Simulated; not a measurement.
Reactions of CH₇BOSSi, SMILES `CSBO[SiH3]`.

Isolated molecules relaxed with PBE0-D4/def2-TZVP; ΔE leaves out vibrations. CBS: MP2 limit from def2 TZ/QZ plus the TZ coupled-cluster correction, frozen cores. This one scheme is used for every species. Double bonds are as drawn, so ΔE can hold a change between cis and trans. Functionals use def2-TZVPP. def2 core potentials past Kr. For Ge, In outer-core shells are correlated without core-valence functions, which leaves a few kJ/mol of doubt a bond. Scalar relativity is left out up to krypton. One conformer a species, not always the lowest.

| reaction | CCSD(T)/CBS(def2) (eV) |
| --- | --- |
| `CSBO[SiH3]` + `C=CC[SiH3]` → `CSB[SiH3]` + `C=CCO[SiH3]` | ? |
| `CSBO[SiH3]` + `C#[C][GeH3]` → `CS[BH][GeH3]` + `C#CO[SiH3]` | 2.33 |
| `CSBO[SiH3]` + `CB(Cl)Cl` → `CSBCl` + `CB(Cl)O[SiH3]` | ? |
| `CSBO[SiH3]` + `COCOC` → `COC(C)OC` + `[SiH3]OBS` | -0.19 |
| `CSBO[SiH3]` + `O[CH2][Zn][F]` → `OCBO[SiH3]` + `C[S][Zn][F]` | -0.34 |
| `CSBO[SiH3]` + `N[SiH](Cl)Cl` → `[SiH3]N[SiH](Cl)Cl` + `CSBO` | 0.36 |
| `CSBO[SiH3]` + `C/C=C(\F)[SiH3]` → `[SiH3]BO[SiH3]` + `C/C=C(\F)SC` | ? |
| `CSBO[SiH3]` + `C[O][In]([OH])[OH]` → `C[O][In]([OH])[O][SiH3]` + `CSBO` | -0.14 |
| `CSBO[SiH3]` + H₂S → `[SiH3]OBS` + CH₃SH | 0.07 |
| `CSBO[SiH3]` + `OCO` → `BO[SiH3]` + `CSC(O)O` | 1.20 |

Question: Fill in the missing values. (Estimate.)

Answer: the program gave: `CSBO[SiH3]` + `C=CC[SiH3]` → `CSB[SiH3]` + `C=CCO[SiH3]`: +2.15 eV; `CSBO[SiH3]` + `CB(Cl)Cl` → `CSBCl` + `CB(Cl)O[SiH3]`: -0.21 eV; `CSBO[SiH3]` + `C/C=C(\F)[SiH3]` → `[SiH3]BO[SiH3]` + `C/C=C(\F)SC`: +1.36 eV.

Largest T1 diagnostic: 0.017, for `C[O][In]([OH])[OH]`.

Wall times of runs on species here (3 to 16 atoms): PBE0-D4/def2-TZVPP single point (29 runs), 0.25 to 12 s each on 2 to 4 threads, plus one NVIDIA H100 GPU for 2 of the runs; PBE0-D4/def2-TZVP vibrational analysis (22 runs), 2.9 s to 5.2 min each on 2 to 4 threads, plus one NVIDIA H100 GPU for one of the runs. They ran on various AMD EPYC, Arm Neoverse and Intel Xeon processors (where recorded). Some hosts and some GPUs were shared, so the times are rough. The program was a development build.
